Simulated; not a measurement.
Si₃C₆F₆, a cluster. The state is a triplet with charge 0. Geometry r2SCAN-D4/def2-SVP, that of the neutral singlet; atoms count from 1.

```xyz
15

F    -3.359    0.343    1.829
Si   -1.841   -0.160    1.929
F    -1.626   -0.777    3.392
C    -0.662    1.177    1.578
C     0.243    1.795    1.017
Si    1.560    2.161   -0.181
F     1.245    3.485   -1.026
F     2.978    2.365    0.536
C     1.537    0.673   -1.223
C     1.198   -0.435   -1.640
Si    0.281   -2.001   -1.747
F    -0.486   -2.147   -3.146
F     1.247   -3.269   -1.586
C    -0.875   -1.850   -0.354
C    -1.441   -1.360    0.624
```

At PBE0-D4/def2-SVP a singlet of charge 0 lies 4.25 eV below the triplet at the same geometry.

Q: Estimate the Mulliken populations from the PBE0/def2-SVP orbitals of the program.

A: 
```tsv
atom	charge (e)	spin (α − β)
F1	-0.30	0.00
Si2	1.05	0.02
F3	-0.30	0.00
C4	-0.24	-0.07
C5	-0.24	0.16
Si6	1.05	-0.01
F7	-0.30	0.00
F8	-0.30	0.00
C9	-0.24	0.16
C10	-0.24	-0.07
Si11	1.05	0.02
F12	-0.30	0.00
F13	-0.30	0.00
C14	-0.20	0.89
C15	-0.20	0.89
```
Mulliken values depend strongly on the basis.

Q: Where does the spin sit?

A: Summed by element: F 0.00, Si 0.04, C 1.96, of 2 unpaired in all. Largest on single atoms: C15 0.89, C14 0.89, C9 0.16.

Q: And the Mayer bond orders between heavy atoms (over 0.3)?

A: F1–Si2 1.12 (1.60 Å); Si2–F3 1.12 (1.60 Å); Si2–C4 0.90 (1.82 Å); Si2–C15 0.97 (1.82 Å); C4–C5 2.73 (1.23 Å); C5–Si6 0.90 (1.82 Å); Si6–F7 1.12 (1.60 Å); Si6–F8 1.12 (1.60 Å); Si6–C9 0.90 (1.82 Å); C9–C10 2.73 (1.23 Å); C10–Si11 0.90 (1.82 Å); Si11–F12 1.12 (1.60 Å); Si11–F13 1.12 (1.60 Å); Si11–C14 0.97 (1.82 Å); C14–C15 1.91 (1.23 Å).
